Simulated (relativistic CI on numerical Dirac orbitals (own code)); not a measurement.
# Radial parameters of Es³⁵⁺

Computed by Dirac-Coulomb-Breit CI, KLI orbitals optimised for each configuration, model QED (radiative potential, 1s self-energy scaled to tabulated hydrogen-like ionisation energies), unscaled Slater integrals (own radial code, finite nucleus).

Slater integrals F^k, G^k are unscaled and averaged over j, outside the closed core [Kr] 4d10; ζ comes from projecting the Hamiltonian with its Breit term on Σ l·s of the shell.

- 4f¹⁴5s²5p²: F^2(5p,5p) = 179640, ζ(5p) = 625490 cm⁻¹; <r>(5p) = 0.5806, <r^2>(5p) = 0.3776 (bohr units).
- 4f¹⁴5s5p³: F^2(5p,5p) = 179680, G^1(5s,5p) = 228810, ζ(5p) = 623690 cm⁻¹; <r>(5s) = 0.5364, <r^2>(5s) = 0.3209, <r>(5p) = 0.5805, <r^2>(5p) = 0.3774 (bohr units).
- 4f¹⁴5s²5p5d: ζ(5p) = 626560, F^2(5p,5d) = 170510, G^1(5p,5d) = 211730, G^3(5p,5d) = 135590, ζ(5d) = 67358 cm⁻¹; <r>(5p) = 0.5806, <r^2>(5p) = 0.3776, <r>(5d) = 0.6246, <r^2>(5d) = 0.4389 (bohr units).

Averages of the first 10 configurations, taken without configuration mixing, which lowers the lowest level and can move excited configurations by several eV; other configurations of the list can lie among them:

| Configuration | Parity | States | Average energy above the lowest level (eV) |
| --- | --- | --- | --- |
| 4f¹⁴5s²5p² | even | 15 | 154.8 |
| 4f¹⁴5s5p³ | odd | 40 | 315.7 |
| 4f¹⁴5s²5p5d | odd | 60 | 337.1 |
| 4f¹⁴5p⁴ | even | 15 | 484.7 |
| 4f¹⁴5s²5d² | even | 45 | 521.7 |
| 4f¹⁴5s5p²5d | even | 300 | 494.7 |
| 4f¹⁴5s²5p5f | even | 84 | 506.1 |
| 4f¹⁴5s²5p5g | odd | 108 | 654.5 |
| 4f¹⁴5s5p²5f | odd | 420 | 664.2 |
| 4f¹⁴5p²5d² | even | 675 | 838.5 |

Timing: the run behind this needed 1.5 s on one thread (processor not recorded).
